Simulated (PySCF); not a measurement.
PySCF input (MN15/def2-TZVPD):

```python
from pyscf import gto, scf, dft

mol = gto.M(
    atom='''
    C    -1.90210376   -0.12868891   -0.09716108
    C    -0.64421110   -0.16066583   -0.01285043
    C     0.62481021    0.10996871    0.02031917
    O     1.78485631    0.23330429    0.07189210
    H    -2.74982253   -0.79011814   -0.03698276
    ''',
    basis='def2-tzvpd',
    charge=0,
    spin=1,
    verbose=4,
)

mf = dft.UKS(mol, xc='mn15').density_fit(auxbasis='def2-universal-jkfit')
mf.grids.level = 4
mf.conv_tol = 1e-9
mf.max_cycle = 100
mf.max_memory = 1500
mf.kernel()
if not mf.converged:
    mf = mf.newton()
    mf.kernel(mf.make_rdm1())
for _ in range(2):
    mo, _, stable, _ = mf.stability(return_status=True)
    if stable:
        break
    mf.kernel(mf.make_rdm1(mo, mf.mo_occ))
mf.analyze()
```

End of the output (the printed HOMO-LUMO gap runs from the alpha HOMO to the beta LUMO; the alpha LUMO lies lower, so the smallest gap is narrower):

```
Extra cycle  E= -189.859922094231  delta_E= 2.71e-10  |g|= 3.46e-05  |ddm|= 0.000103
converged SCF energy = -189.859922094231  <S^2> = 0.76553523  2S+1 = 2.0154754
uhf_internal: lowest eigs of H = [0.04029385 0.16739278 0.23843598]
<class 'pyscf.df.df_jk.DFUKS'> wavefunction is stable in the internal stability analysis
**** SCF Summaries ****
Total Energy =                        -189.859922094230797
Nuclear Repulsion Energy =              82.409959330827363
One-electron Energy =                 -419.524982594581104
Two-electron Energy =                  147.255101169522959
Two-electron Coulomb Energy =          172.108130742481535
DFT Exchange-Correlation Energy =      -24.853029572958562
HOMO-LUMO gap [eV] =                     4.280465058077966
**** MO energy ****
                             alpha | beta                alpha | beta
MO #1   energy= -18.8954949780978  | -18.8918476129555  occ= 1 | 1
MO #2   energy= -10.1836755481617  | -10.1808409991414  occ= 1 | 1
MO #3   energy= -10.1034790271694  | -10.0984584345362  occ= 1 | 1
MO #4   energy= -10.0836364884548  | -10.084536818277   occ= 1 | 1
MO #5   energy= -1.16856025214223  | -1.16002709082287  occ= 1 | 1
MO #6   energy= -0.866759169537819 | -0.85481198925973  occ= 1 | 1
MO #7   energy= -0.752154566578778 | -0.731799631742767 occ= 1 | 1
MO #8   energy= -0.583319874780518 | -0.572350509561375 occ= 1 | 1
MO #9   energy= -0.564664424260979 | -0.551388044706229 occ= 1 | 1
MO #10  energy= -0.52993674673977  | -0.514988775315737 occ= 1 | 1
MO #11  energy= -0.519331128313341 | -0.500340904069229 occ= 1 | 1
MO #12  energy= -0.389990225616479 | -0.362189530560059 occ= 1 | 1
MO #13  energy= -0.366148675153553 | -0.349210338067723 occ= 1 | 1
MO #14  energy= -0.230284286445819 | -0.0729800956584818 occ= 1 | 0
MO #15  energy= -0.082942581599589 | -0.0691988098765655 occ= 0 | 0
MO #16  energy= 0.0396142857917035 | 0.0450653628646727 occ= 0 | 0
MO #17  energy= 0.0678469241490789 | 0.0737374441094438 occ= 0 | 0
MO #18  energy= 0.0820295647678909 | 0.0989247684284392 occ= 0 | 0
MO #19  energy= 0.105086466052878  | 0.110299877027509  occ= 0 | 0
MO #20  energy= 0.110893957469501  | 0.111125688561164  occ= 0 | 0
MO #21  energy= 0.116215959042     | 0.126894440602719  occ= 0 | 0
MO #22  energy= 0.134611908426204  | 0.137873889870468  occ= 0 | 0
MO #23  energy= 0.149749721635741  | 0.151852929057095  occ= 0 | 0
MO #24  energy= 0.164475974808966  | 0.180119226875009  occ= 0 | 0
MO #25  energy= 0.191711629102634  | 0.194943252714628  occ= 0 | 0
MO #26  energy= 0.193517059589903  | 0.196352950180592  occ= 0 | 0
MO #27  energy= 0.204006902472256  | 0.212478837603729  occ= 0 | 0
MO #28  energy= 0.21707758283052   | 0.224263369345897  occ= 0 | 0
MO #29  energy= 0.224744249100296  | 0.229929022365261  occ= 0 | 0
MO #30  energy= 0.236415600535057  | 0.243080352454598  occ= 0 | 0
MO #31  energy= 0.273185515767124  | 0.2771961284432    occ= 0 | 0
MO #32  energy= 0.274041489170682  | 0.277257315325779  occ= 0 | 0
MO #33  energy= 0.27631473111742   | 0.287432855393516  occ= 0 | 0
MO #34  energy= 0.280577804770841  | 0.288404960820902  occ= 0 | 0
MO #35  energy= 0.301993195720785  | 0.304486968294339  occ= 0 | 0
MO #36  energy= 0.315624528853699  | 0.321099515191828  occ= 0 | 0
MO #37  energy= 0.329209683480619  | 0.335285812267405  occ= 0 | 0
MO #38  energy= 0.341102273991553  | 0.34214807527597   occ= 0 | 0
MO #39  energy= 0.351148718285797  | 0.359858414962367  occ= 0 | 0
MO #40  energy= 0.391195360677864  | 0.394819375037512  occ= 0 | 0
MO #41  energy= 0.395911276443221  | 0.397180894221565  occ= 0 | 0
MO #42  energy= 0.403494400249411  | 0.407645362859663  occ= 0 | 0
MO #43  energy= 0.423281925078141  | 0.430762227504527  occ= 0 | 0
MO #44  energy= 0.427553871063774  | 0.431802135056953  occ= 0 | 0
MO #45  energy= 0.456126465814471  | 0.465808082295581  occ= 0 | 0
MO #46  energy= 0.481489103416425  | 0.484720854785696  occ= 0 | 0
MO #47  energy= 0.505310709845862  | 0.512086813153051  occ= 0 | 0
MO #48  energy= 0.533790061730532  | 0.536128583547121  occ= 0 | 0
MO #49  energy= 0.565708888978493  | 0.570669439543891  occ= 0 | 0
MO #50  energy= 0.579710139526288  | 0.585135965190478  occ= 0 | 0
MO #51  energy= 0.584782801274241  | 0.588476854475927  occ= 0 | 0
MO #52  energy= 0.595298460620259  | 0.599338644303417  occ= 0 | 0
MO #53  energy= 0.603123799125871  | 0.605879498598386  occ= 0 | 0
MO #54  energy= 0.610201707024361  | 0.610273916325953  occ= 0 | 0
MO #55  energy= 0.633203639728318  | 0.647210053522386  occ= 0 | 0
MO #56  energy= 0.662858145230912  | 0.665449210115059  occ= 0 | 0
MO #57  energy= 0.679774953350014  | 0.678810547837141  occ= 0 | 0
MO #58  energy= 0.692418390834783  | 0.695503582538535  occ= 0 | 0
MO #59  energy= 0.729454981802777  | 0.731356478607684  occ= 0 | 0
MO #60  energy= 0.741730072865487  | 0.747200581385661  occ= 0 | 0
MO #61  energy= 0.769389848673593  | 0.780855555329275  occ= 0 | 0
MO #62  energy= 0.787849815387751  | 0.795925756458886  occ= 0 | 0
MO #63  energy= 0.805474742991202  | 0.811514129316072  occ= 0 | 0
MO #64  energy= 0.833791197105366  | 0.838594821490965  occ= 0 | 0
MO #65  energy= 0.862551318022995  | 0.873686826693759  occ= 0 | 0
MO #66  energy= 0.865814340408729  | 0.887324986673506  occ= 0 | 0
MO #67  energy= 0.874540908930041  | 0.891337252787917  occ= 0 | 0
MO #68  energy= 0.944123993522662  | 0.953531400888503  occ= 0 | 0
MO #69  energy= 0.959235565884208  | 0.960180665213876  occ= 0 | 0
MO #70  energy= 0.969963617391645  | 0.974030090837488  occ= 0 | 0
MO #71  energy= 0.978594464112668  | 0.977649093073273  occ= 0 | 0
MO #72  energy= 1.01216228662727   | 1.02145841752991   occ= 0 | 0
MO #73  energy= 1.09317288403216   | 1.10897910658954   occ= 0 | 0
MO #74  energy= 1.09377960078941   | 1.10989000813209   occ= 0 | 0
MO #75  energy= 1.15488758738294   | 1.16774296258281   occ= 0 | 0
MO #76  energy= 1.23906170833292   | 1.24386480828855   occ= 0 | 0
MO #77  energy= 1.26794610505807   | 1.2707821630301    occ= 0 | 0
MO #78  energy= 1.29754569772966   | 1.31581952854524   occ= 0 | 0
MO #79  energy= 1.40970092095005   | 1.4241750891399    occ= 0 | 0
MO #80  energy= 1.49489973021004   | 1.50873153537546   occ= 0 | 0
MO #81  energy= 1.50519863963705   | 1.51017727351019   occ= 0 | 0
MO #82  energy= 1.53007837743913   | 1.57345263335069   occ= 0 | 0
MO #83  energy= 1.60154656164881   | 1.60448482555698   occ= 0 | 0
MO #84  energy= 1.60731410321858   | 1.61559126343462   occ= 0 | 0
MO #85  energy= 1.68366078187913   | 1.71418521943453   occ= 0 | 0
MO #86  energy= 1.75607906313936   | 1.76425094259164   occ= 0 | 0
MO #87  energy= 1.78248517212116   | 1.78893651433444   occ= 0 | 0
MO #88  energy= 1.81396160919815   | 1.8137925992074    occ= 0 | 0
MO #89  energy= 1.83473240621169   | 1.83699865252655   occ= 0 | 0
MO #90  energy= 1.87288207317752   | 1.88667945932718   occ= 0 | 0
MO #91  energy= 1.88139888917238   | 1.89734663228852   occ= 0 | 0
MO #92  energy= 1.89209266095583   | 1.91748901060062   occ= 0 | 0
MO #93  energy= 1.93970574894511   | 1.95586187879019   occ= 0 | 0
MO #94  energy= 1.97209013480457   | 1.97110240116641   occ= 0 | 0
MO #95  energy= 2.03162596630047   | 2.0449845150993    occ= 0 | 0
MO #96  energy= 2.18989689575164   | 2.18888636554044   occ= 0 | 0
MO #97  energy= 2.22704663122871   | 2.22920099767759   occ= 0 | 0
MO #98  energy= 2.29513470319001   | 2.29767050623846   occ= 0 | 0
MO #99  energy= 2.30666137623331   | 2.32417226380607   occ= 0 | 0
MO #100 energy= 2.36245478242375   | 2.36786221796941   occ= 0 | 0
MO #101 energy= 2.41031957038172   | 2.42190929613571   occ= 0 | 0
MO #102 energy= 2.41138757488177   | 2.42604178653237   occ= 0 | 0
MO #103 energy= 2.44957822734991   | 2.46196274903471   occ= 0 | 0
MO #104 energy= 2.49684936886159   | 2.52938647624601   occ= 0 | 0
[...]
```
